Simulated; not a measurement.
Values are calculated unless marked as measured or tabulated.
All-electron atom: the dubnium ion Db6+ in [Rn] 5f13.

Code: a radial shooting solver on a logarithmic mesh with Libxc functionals. Model: Dirac Kohn-Sham, LB94 model potential, spin-unpolarised, spherical densities, finite nucleus; open shells fill j = l - 1/2 first; Fermi nuclear charge, rms radius 5.96 fm (estimated from 0.836 A^(1/3) + 0.57 fm).

Energy parts (eV):
kinetic: 1449445.97
electron-nucleus: -2900199.76
Hartree: 386900.86
(The LB94 potential has no energy functional, so no total or exchange-correlation energy is given.)

Orbitals (lengths in bohr, moments of r in powers of bohr; r(90%) holds 90 % of the orbital's charge):
orbital	occ.	eigenvalue (eV)	<r>	r(90%)	<1/r>	small-component weight
1s1/2	2	-161635.6	0.01105	0.0208	159.3	1.75e-01
2s1/2	2	-31939.38	0.04539	0.0728	41.75	4.25e-02
2p1/2	2	-31040.81	0.03582	0.0620	42.05	4.30e-02
2p3/2	4	-23415.21	0.04801	0.0782	26.66	3.39e-02
3s1/2	2	-8461.091	0.1193	0.177	14.87	1.48e-02
3p1/2	2	-8026.693	0.1109	0.169	14.86	1.49e-02
3p3/2	4	-6212.048	0.1326	0.199	10.76	1.22e-02
3d3/2	4	-5521.708	0.1134	0.177	10.67	1.21e-02
3d5/2	6	-5187.640	0.1195	0.184	9.977	1.15e-02
4s1/2	2	-2383.368	0.2569	0.368	6.351	5.64e-03
4p1/2	2	-2175.724	0.2529	0.367	6.269	5.57e-03
4p3/2	4	-1674.586	0.2934	0.423	4.868	4.53e-03
4d3/2	4	-1345.396	0.2858	0.422	4.705	4.32e-03
4d5/2	6	-1259.213	0.2971	0.437	4.460	4.09e-03
4f5/2	6	-826.4668	0.2775	0.424	4.241	3.76e-03
4f7/2	8	-801.7473	0.2828	0.431	4.149	3.66e-03
5s1/2	2	-634.7068	0.5140	0.725	2.934	2.07e-03
5p1/2	2	-545.6275	0.5257	0.747	2.830	1.97e-03
5p3/2	4	-407.9533	0.6105	0.866	2.269	1.53e-03
5d3/2	4	-277.0969	0.6573	0.951	2.058	1.31e-03
5d5/2	6	-257.1342	0.6846	0.991	1.954	1.22e-03
6s1/2	2	-165.9676	1.088	1.54	1.263	5.56e-04
6p1/2	2	-136.5151	1.175	1.67	1.155	4.76e-04
6p3/2	4	-110.5412	1.389	1.97	0.9351	3.41e-04
5f5/2	6	-108.6760	0.8575	1.32	1.524	7.82e-04
5f7/2	7	-105.1293	0.8787	1.35	1.484	7.48e-04

The highest occupied level is 5f7/2 at -105.13 eV. For comparison, the ionisation energy in NIST's Atomic Spectra Database is 99 eV (theoretical). In exact Kohn-Sham theory the highest level is minus the ionisation energy, but local and semilocal functionals leave it too shallow, through self-interaction and a potential that decays too fast; potentials with the right tail come closer. The electron density at the nucleus is 1.882e+07 e/bohr^3.

Beside tabulated values, note that spin-unpolarised runs miss the spin-polarisation part of the exchange energy of open shells.

Run time: the calculation behind this needed 0.25 s on one thread (processor not recorded).
